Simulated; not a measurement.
Computed with an electronic-structure code on PBE0-D4/def2-TZVP structures; ΔE is electronic, products minus reactants. CCSD(T)/CBS is the MP2 limit (def2-TZVPP, def2-QZVPP) plus CCSD(T) − MP2 in def2-TZVPP, frozen cores. This one scheme is used for every species. Functionals use def2-TZVPP. For Ga outer-core shells are correlated without core-valence functions, which leaves a few kJ/mol of doubt a bond. Scalar relativity is left out up to krypton. One conformer a species, not always the lowest.

Consider the formal exchange of groups at a Ga–O bond: `[SiH3][O][GaH][SiH3]` + acetaldehyde → `C[C](=O)[GaH][SiH3]` + silanol.

Task: Is it downhill or uphill in electronic energy at CCSD(T)/CBS, and by how much? (Estimate.)

Result: the program gave: Uphill: ΔE = +101.5 kJ/mol.

Task: What do these levels give: LDA (SPW92), PBE0-D4, MP2/def2-SVP, CCSD/def2-SVP, MP2/def2-QZVPP, MP2/CBS(def2)? (Estimate.)

Result: The calculation gave: LDA (SPW92) 84.5, PBE0-D4 97.9, MP2/def2-SVP 121.3, CCSD/def2-SVP 122.1, MP2/def2-QZVPP 106.2, MP2/CBS(def2) 103.9 kJ/mol.

Largest T1 diagnostic among the species: 0.017.

Leaving LDA and LC-ωPBE aside and taking each functional with its dispersion term where it has one, the values, not all of them listed here, spread over 26.7 kJ/mol, from PBE-D4 to BHLYP-D4. LDA lies −3.1 kJ/mol from PBE without D4. At CCSD(T), def2-SVP lies +17.1 kJ/mol from the extrapolated value and def2-TZVPP +4.3 kJ/mol. From r2SCAN to r2SCAN0 (25 % exact exchange), in def2-TZVPP and without D4, ΔE moves by +5.8 kJ/mol.

Wall times of runs on species here (6 to 12 atoms): PBE-D4/def2-TZVPP single point (4 runs), 0.8 to 3.2 s each on 2 to 4 threads; LC-wPBE/def2-TZVPP single point (3 runs), 0.8 to 3.5 s each on 4 threads; MP2/def2-QZVPP single point (3 runs), 4.3 to 36 s each on 2 to 4 threads; PBE0-D4/def2-TZVP relaxation (4 runs), 6 s to 2.2 min each on 2 to 4 threads. They ran on various Arm Neoverse and Intel Xeon processors (where recorded). Some hosts were shared with other jobs. The program was a development build.
